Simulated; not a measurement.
# Isomers

Structures of CH3OSi2 (charge -1), closed shell, relaxed at PBE0-D4/def2-TZVPD (vibrations not checked; lower isomers may exist, and structures with a doubtful reference or unclear bonds are left out). Computed with an electronic-structure code (basis: def2-TZVPPD); correlated methods freeze the cores. B3LYP uses VWN-RPA correlation.

Question: Rank them by CCSD(T) energy, lowest first, and give each one's height above the lowest. Links in brackets join atoms within 1.22 times the sum of their covalent radii (1.1 for two metals). (Judge from chemistry; the value comes from the calculation.)
A.
CH₃OSi₂ ([SiH2][C]1[O][SiH]1), total charge -1
```
7
angstrom
Si -1.0266 1.2795 -0.0324
C 0.1271 -0.0706 0.3950
Si 1.8117 -0.7905 0.8094
O -0.0167 -1.1466 1.0980
H -0.4771 1.7129 -1.3680
H -2.3337 0.5975 -0.3862
H 1.9152 -1.5823 -0.5158
```
B.
CH₃OSi₂ ([OH][Si][CH][SiH]), total charge -1
```
7
angstrom
O -0.2020 -1.9680 0.6265
C -0.3564 0.3911 -0.8170
Si 0.3082 -0.3267 0.6800
Si -0.0109 2.1263 -1.0728
H -0.9436 -0.1711 -1.5461
H 0.8094 2.3429 0.2241
H 0.1216 -2.4210 1.4076
```
C.
CH₃OSi₂ ([OH][CH]1[Si][SiH]1), total charge -1
```
7
angstrom
O -0.8976 1.6295 -1.4952
C -0.2203 0.4046 -1.1636
Si 0.8340 0.2092 0.3566
Si -1.1974 -0.5773 0.3195
H -0.0034 -0.0965 -2.1050
H 1.7935 1.2584 0.8757
H -1.0751 2.0459 -0.6427
```

Answer: Computed: B (0.00 kcal/mol), A (37.85 kcal/mol), C (47.63 kcal/mol). Heights count from the lowest.

Question: Do PBE-D4, r2SCAN-D4, PBE0-D4, B3LYP-D4, wB97M-V, HF, MP2 give the same order? (Judge from chemistry; the calculation decides.)

Answer: The calculation gives: All do.

The T1 diagnostic stays at or below 0.028. The restricted Hartree–Fock reference is unstable towards an unrestricted one at one or more of these structures.

For scale, one of the runs: CCSD(T)/def2-TZVPPD, 224 basis functions, launched by `dft run in.yaml --threads 2 --pin off --events-out ev --progress --plain --max-ram 4352MiB`. The run took 85 s on 2 CPU threads of an Arm Neoverse V2 (shared host), with 3.4 GiB of host memory at its peak.
